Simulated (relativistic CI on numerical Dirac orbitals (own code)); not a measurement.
**Magnetism of Bk⁴⁺, 5f7, in a crystal field**

Calculated by Dirac-Coulomb-Breit CI, KLI orbitals optimised for each configuration, model QED, valence Slater integrals scaled by 0.8, one configuration in a parametric crystal field (own radial code).

Field parameters in Wybourne normalisation; cubic f-shell fields have B⁴₄ = √(5/14) B⁴₀ and B⁶₄ = −√(7/2) B⁶₀. The field is a parameter set, without covalency.

S is read from ⟨S²⟩ = S(S + 1).

Powder χT (cm³ K mol⁻¹) by Van Vleck's formula, with temperature-independent terms:

| Field | 2 K | 5 K | 10 K | 20 K | 50 K | 100 K | 200 K | 300 K |
| --- | --- | --- | --- | --- | --- | --- | --- | --- |
| Oh, B40 = 4710, B60 = 510 cm⁻¹ | 3.68 | 4.55 | 5.71 | 6.7 | 7.15 | 7.22 | 7.24 | 7.25 |
| Oh, B40 = 2050, B60 = 530 cm⁻¹ | 4.62 | 6.11 | 6.86 | 7.14 | 7.23 | 7.25 | 7.25 | 7.25 |

Question: For Oh, B40 = 2050, B60 = 530 cm⁻¹: what effective moment follows at 300 K?

Answer: μ_eff = √(8χT) = 7.62 μB. The LS value g√(J(J + 1)) of the free ion's 8S°_7/2 level is 7.94 μB. The level holds only 76 % of that term, so intermediate coupling accounts for much of any difference.
